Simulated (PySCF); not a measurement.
**Finite-field polarisability of As⁻ (arsenic, charge -1)**

[Ar] 3d10 4s2 4p4, high-spin 3P determinant. Calculation: PySCF 2.14, in aug-cc-pVTZ-DK; the spin-free X2C one-electron Hamiltonian (Gaussian nucleus). Frozen: [Ar] 3d10. Energy changes in a uniform field (μhartree):

| axis | F (au) | HF | MP2 | CCSD | CCSD(T) |
| --- | --- | --- | --- | --- | --- |
| x | 0.0018 | -101.356 | -107.952 | -108.749 | -110.655 |
| x | 0.0036 | -405.719 | -432.152 | -435.365 | -443.005 |
| y | 0.0013 | -98.102 | -102.134 | -104.628 | -107.261 |
| y | 0.0026 | -393.638 | -407.758 | -419.034 | -429.346 |

By symmetry the remaining axis equals x.

Derive α along x at CCSD(T) from the two fields.

With ΔE = −αF²/2 − γF⁴/24, α = −(16 ΔE(F) − ΔE(2F))/(6F²) = 68.29 bohr³.

And the mean polarisability at each level?

The components xx, yy, zz at CCSD(T) are 68.29, 126.9, 68.29, the third axis being equal by symmetry to one of the two computed. Means: HF 80.36, MP2 84.73, CCSD 86.00, CCSD(T) 87.83 bohr³.

The polarisability of an anion needs two sets of diffuse s and p functions; this basis lacks them, so these values show the method and not the converged property.
